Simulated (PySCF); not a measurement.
Intended: HAl, charge -1, doublet, at the geometry of the source list (a state made from the parent by changing its charge; the spin is typed, not shown lowest) (with the correct input its highest filled SCF level lies above zero, so its values depend strongly on the basis, on diffuse functions most of all), PySCF with WB97X/def2-SVP.

Input for PySCF:
```python
from pyscf import gto, scf, dft

mol = gto.Mole()
mol.atom = '''
    Al    0.479100    0.115700   -0.639500
    H    -0.479100   -0.115700    0.639500
'''
mol.basis = 'def2-svp'
mol.charge = -1
mol.spin = 1
mol.verbose = 4
mol.build()

mf = dft.UKS(mol)
mf.xc = 'wb97x'
mf.omega = 0
mf.kernel()
```

What the program printed (banner, timings and long lists left out):

```
PySCF version 2.14.0

[INPUT] verbose = 4
[INPUT] num. atoms = 2
[INPUT] num. electrons = 15
[INPUT] charge = -1
[INPUT] spin (= nelec alpha-beta = 2S) = 1
[INPUT] symmetry False subgroup None
[INPUT] Mole.unit = angstrom
[INPUT] Symbol           X                Y                Z      unit          X                Y                Z       unit  Magmom
[INPUT]  1 Al     0.479100000000   0.115700000000  -0.639500000000 AA    0.905367786279   0.218641312612  -1.208479856659 Bohr   0.0
[INPUT]  2 H     -0.479100000000  -0.115700000000   0.639500000000 AA   -0.905367786279  -0.218641312612   1.208479856659 Bohr   0.0

nuclear repulsion = 4.26019500313962
number of shells = 11
number of NR pGTOs = 43
number of NR cGTOs = 23
basis = def2-svp
ecp = {}

******** <class 'pyscf.dft.uks.UKS'> ********
method = UKS
initial guess = minao
damping factor = 0
level_shift factor = 0
DIIS = <class 'pyscf.scf.diis.CDIIS'>
diis_start_cycle = 1
diis_space = 8
diis_damp = 0
SCF conv_tol = 1e-09
SCF conv_tol_grad = None
SCF max_cycles = 50
direct_scf = True
direct_scf_tol = 1e-13
number electrons alpha = 8  beta = 7
XC library pyscf.dft.libxc version 7.1.2
    S. Lehtola, C. Steigemann, M. J. T. Oliveira, and M. A. L. Marques,  SoftwareX 7, 1–5 (2018)
XC functionals = wb97x
    J.-D. Chai and M. Head-Gordon,  J. Chem. Phys. 128, 084106 (2008)
radial grids:
    Treutler-Ahlrichs [JCP 102, 346 (1995); DOI:10.1063/1.469408] (M4) radial grids

becke partition: Becke, JCP 88, 2547 (1988); DOI:10.1063/1.454033
pruning grids: <function nwchem_prune>
grids dens level: 3
symmetrized grids: False
atomic radii adjust function: <function treutler_atomic_radii_adjust>
small_rho_cutoff = 0
Set gradient conv threshold to 3.16228e-05
tot grids = 28992
init E= -256.325396671895

cycle= 1 E= -256.743523129387  delta_E= -0.418  |g|= 0.11  |ddm|=  1.1
cycle= 2 E= -256.762273408093  delta_E= -0.0188  |g|= 0.0409  |ddm|= 0.415
cycle= 3 E= -256.765685862447  delta_E= -0.00341  |g|= 0.0128  |ddm|= 0.204
cycle= 4 E= -256.766149615696  delta_E= -0.000464  |g|= 0.00544  |ddm|= 0.0683
cycle= 5 E= -256.766265119368  delta_E= -0.000116  |g|= 0.0021  |ddm|= 0.0365
cycle= 6 E= -256.766284207897  delta_E= -1.91e-05  |g|= 0.000922  |ddm|= 0.0147
cycle= 7 E= -256.766287892507  delta_E= -3.68e-06  |g|= 0.000456  |ddm|= 0.00691
cycle= 8 E= -256.766288796089  delta_E= -9.04e-07  |g|= 0.000153  |ddm|= 0.00379
cycle= 9 E= -256.766288873977  delta_E= -7.79e-08  |g|= 5.37e-05  |ddm|= 0.000848
cycle= 10 E= -256.766288883897  delta_E= -9.92e-09  |g|= 1.38e-05  |ddm|= 0.000409
cycle= 11 E= -256.766288884506  delta_E= -6.09e-10  |g|= 2.76e-06  |ddm|= 0.000121
Extra cycle  E= -256.76628888452  delta_E= -1.38e-11  |g|= 1.42e-06  |ddm|= 1.08e-05
converged SCF energy = -256.76628888452  <S^2> = 0.78792795  2S+1 = 2.037575
```

Question: Diagnose this run.

Answer: mf.omega = 0 was set on a range-separated functional. The run ends without an error, but with the wrong result: -256.76629 Eh against -242.87344 Eh for the correct input (-13.89 Eh). Signs: <S^2> 0.79 in place of 0.75. Mend: drop the line.
```diff
 mf.xc = 'wb97x'
-mf.omega = 0
 mf.kernel()
```
